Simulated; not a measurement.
Consider the cleavage of the Si–Ge bond: `[SiH3][SiH2][SiH2][SiH2][GeH2][SiH3]` + `OC(O)(O)O` → `OC(O)(O)O[SiH3]` + `[SiH3][SiH2][SiH2][SiH2][GeH3]`.

Calculated with an electronic-structure code (gas phase, PBE0-D4/def2-TZVP geometries, no zero-point term in ΔE). CCSD(T)/CBS adds triple-zeta CCSD(T) − MP2 to the extrapolated MP2 energy (def2 sets, frozen cores). Functionals use def2-TZVPP. B3LYP here is the variant with VWN-RPA as its local correlation; programs differ in this. For Ge outer-core shells are correlated without core-valence functions, which leaves a few kJ/mol of doubt a bond. Scalar relativity is left out up to krypton. One conformer a species, not always the lowest.

```csv
level,ΔE (kcal/mol),difference from CCSD(T)/CBS
r2SCAN-D4,-12.4,0.5
PBE0-D4,-9.5,3.4
B3LYP-D4,-13.1,-0.2
ωB97M-V,-13.7,-0.8
B2PLYP,-15.0,-2.1
PBE,-9.5,3.4
r2SCAN,-12.8,0.1
PBE0,-10.6,2.3
HF/def2-TZVPP,-20.0,-7.1
MP2/def2-TZVPP,-14.1,-1.2
CCSD/def2-TZVPP,-14.2,-1.3
CCSD(T)/def2-TZVPP,-13.3,-0.4
HF/def2-QZVPP,-20.6,-7.7
MP2/def2-QZVPP,-14.1,-1.2
SCS-MP2/def2-QZVPP,-15.7,-2.8
MP2/CBS(def2),-13.7,-0.8
CCSD(T)/CBS,-12.9,0
```

Largest T1 diagnostic among the species: 0.013.

The D4 term adds +1.7 kcal/mol with B3LYP and +1.1 kcal/mol with PBE0; it sums over pairs of atoms, weighted by their polarisabilities, and B3LYP, whose exchange is more repulsive, gets the larger term. In def2-TZVPP, CCSD(T) changes the Hartree–Fock value by +6.7 kcal/mol (the triples alone add +0.8 kcal/mol) and MP2 changes it by +5.9 kcal/mol. From PBE to PBE0 (25 % exact exchange), in def2-TZVPP and without D4, ΔE moves by −1.1 kcal/mol.

CCSD(T)/CBS has its own doubt, a few kJ/mol and more with outer-core shells, so smaller differences from it don't rank the levels.

Wall times of runs on species here (9 to 20 atoms): PBE0-D4/def2-TZVPP single point (4 runs), 3 to 3.7 s each on 2 to 4 threads, plus one NVIDIA H100 GPU for 2 of the runs; PBE0-D4/def2-TZVP vibrational analysis, 2.4 min on 2 threads. They ran on Arm Neoverse V1 or Arm Neoverse V2 (where recorded). Some hosts and some GPUs were shared with other jobs. The program was a development build.
